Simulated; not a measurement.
Results of a calculation; reference values are marked as such.
Nd IV, configuration [Xe] 4f3. Level of theory: Dirac Kohn-Sham, PBE, spin-unpolarised, spherical densities, point nucleus; open shells fill j = l - 1/2 first (a radial shooting solver on a logarithmic mesh with Libxc functionals).

Spin-orbit splittings of the eigenvalues, e(l+1/2) - e(l-1/2), with zeta = 2 splitting/(2l+1) and mean radii in bohr:

| shell | occ. | splitting (eV) | zeta (eV) | <r> j=l-1/2 | <r> j=l+1/2 |
|---|---|---|---|---|---|
| 2p | 6 | 520.0 | 346.7 | 0.08422 | 0.09064 |
| 3p | 6 | 103.8 | 69.20 | 0.2556 | 0.2681 |
| 3d | 10 | 22.43 | 8.972 | 0.2395 | 0.2433 |
| 4p | 6 | 22.62 | 15.08 | 0.6225 | 0.6503 |
| 4d | 10 | 4.018 | 1.607 | 0.6977 | 0.7076 |
| 4f | 3 | 0.4617 | 0.1319 | 0.9691 | 0.9788 |
| 5p | 6 | 3.381 | 2.254 | 1.594 | 1.669 |

The calculation behind this took 0.14 s of wall time on one thread of Arm Neoverse V2. The host was shared with other jobs.
